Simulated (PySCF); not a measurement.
All values below come from PySCF with TPSSh-D3(BJ)/def2-TZVP // TPSS-D3(BJ)/def2-SVP. Gas-phase values, no solvent. 

Reference species: [Cu(CO)(CH3)] (neutral, multiplicity 1).

| Item | Result |
|---|---|
| HOMO | -6.03 eV |
| LUMO | -2.68 eV |
| charge on the central atom (Mulliken) | -0.09 e |

Changed species: [Cu(NH3)(F)] (L = NH3, X = F; the reference has L = CO, X = CH3).

Q: What does the change do to the HOMO, LUMO and charge on the central atom (Mulliken)?

A: the HOMO goes up by 0.60 eV, to -5.43 eV; the LUMO rises by 1.62 eV, to -1.06 eV; the charge on the central atom (Mulliken) rises by 0.43 e, to 0.34 e.
